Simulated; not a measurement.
The numbers below are computed, except where a source is named.
Pa LXXVII, configuration [He] 2s2 2p5 3s2 3p3 4p1 (not the ground configuration). Level of theory: non-relativistic Kohn-Sham, Tao-Mo meta-GGA, spin-polarised, spherical densities, point nucleus; open shells are filled with parallel spins first (spin-orbit coupling, left out, can overturn this in heavy ions); meta-GGA in the generalised Kohn-Sham scheme; relativity is left out, which matters for an element this heavy (a radial shooting solver on a logarithmic mesh with Libxc functionals).

Local quantities along the radius. ELF = 1/(1 + alpha^2) is the electron localisation function; alpha = (tau - tau_W)/tau_unif compares the Pauli kinetic energy density with that of the uniform gas (summed over spins); s = |grad rho|/(2 (3 pi^2)^(1/3) rho^(4/3)) is the reduced gradient; r v_xc is r times the local exchange-correlation potential of spin up (hartree bohr, multiplicative part alone); 4 pi r^2 rho is in e/bohr.

r (bohr),ELF,alpha,s,r v_xc,4 pi r^2 rho
0.000784,1.000,0.01890,0.3779,-0.1244,3.646
0.0008839,1.000,0.01937,0.3802,-0.1331,4.552
0.0009887,1.000,0.01987,0.3826,-0.1422,5.587
0.001115,1.000,0.02050,0.3856,-0.1529,6.941
0.001257,1.000,0.02122,0.3889,-0.1648,8.598
0.001406,1.000,0.02201,0.3925,-0.1770,10.47
0.001585,0.999,0.02301,0.3967,-0.1914,12.88
0.001787,0.999,0.02418,0.4016,-0.2073,15.78
0.001999,0.999,0.02548,0.4068,-0.2235,19.00
0.002254,0.999,0.02713,0.4130,-0.2424,23.06
0.002521,0.999,0.02899,0.4197,-0.2615,27.48
0.002842,0.999,0.03139,0.4278,-0.2836,32.95
0.003205,0.999,0.03435,0.4371,-0.3074,39.22
0.003585,0.999,0.03775,0.4471,-0.3311,45.79
0.004042,0.998,0.04230,0.4592,-0.3578,53.57
0.004557,0.998,0.04810,0.4732,-0.3858,62.02
0.005097,0.997,0.05503,0.4881,-0.4128,70.36
0.005747,0.996,0.06471,0.5063,-0.4419,79.53
0.006479,0.994,0.07767,0.5273,-0.4707,88.59
0.007247,0.991,0.09397,0.5495,-0.4962,96.55
0.008171,0.986,0.1180,0.5765,-0.5205,104.1
0.009213,0.977,0.1521,0.6067,-0.5396,110.0
0.01031,0.962,0.1976,0.6375,-0.5502,113.7
0.01162,0.933,0.2681,0.6720,-0.5503,115.4
0.0131,0.878,0.3724,0.7054,-0.5363,114.5
0.01465,0.792,0.5130,0.7307,-0.5129,111.7
0.01652,0.657,0.7226,0.7432,-0.4893,107.1
0.01863,0.504,0.9919,0.7281,-0.4881,102.0
0.02083,0.386,1.260,0.6788,-0.5146,98.04
0.02349,0.316,1.472,0.5869,-0.5589,95.95
0.02628,0.306,1.504,0.4816,-0.6051,97.02
0.02963,0.357,1.343,0.3816,-0.6624,101.8
0.0334,0.464,1.075,0.3245,-0.7326,109.6
0.03736,0.589,0.8345,0.3180,-0.8132,117.9
0.04212,0.708,0.6426,0.3539,-0.9157,125.3
0.0475,0.782,0.5275,0.4235,-0.9840,127.8
0.05312,0.809,0.4852,0.5126,-0.9594,123.6
0.0599,0.787,0.5196,0.6299,-0.8823,111.6
0.06753,0.679,0.6880,0.7608,-0.7714,93.64
0.07554,0.467,1.069,0.8651,-0.6500,75.26
0.08517,0.241,1.773,0.8765,-0.6528,58.45
0.09603,0.161,2.285,0.7010,-0.7193,48.24
0.1074,0.208,1.954,0.4662,-0.7949,45.19
0.1211,0.406,1.210,0.3585,-0.9352,46.18
0.1365,0.661,0.7169,0.4326,-1.154,46.97
0.1527,0.773,0.5419,0.5979,-1.127,44.17
0.1722,0.742,0.5896,0.8307,-0.9378,36.69
0.1942,0.537,0.9278,1.090,-0.7736,26.90
0.2172,0.280,1.602,1.291,-0.6532,18.59
0.2448,0.154,2.341,1.367,-0.6667,12.33
0.2739,0.159,2.298,1.367,-0.7413,8.773
0.3088,0.242,1.770,1.558,-0.7798,6.175
0.3482,0.313,1.480,2.130,-0.6212,3.978
0.3894,0.282,1.595,3.133,-0.5126,2.244
0.4391,0.161,2.279,5.057,-0.3939,0.9668
0.495,0.054,4.204,8.739,-0.2745,0.3165
0.5537,0.012,9.218,15.67,-0.1834,0.08471
0.6243,0.001,26.93,32.18,-0.1153,0.01488
0.7039,0.000,101.5,73.97,-0.07140,0.001797
0.7873,0.000,450.3,180.8,-0.04444,0.0001717

On this mesh the ELF has minima near r = 0.026, 0.096, 0.24 bohr, which separate the shells, and maxima near 0.053 (0.81), 0.15 (0.77), 0.35 (0.31).

Time and hardware: the run behind this needed 0.12 s of wall time on one thread (processor not recorded).
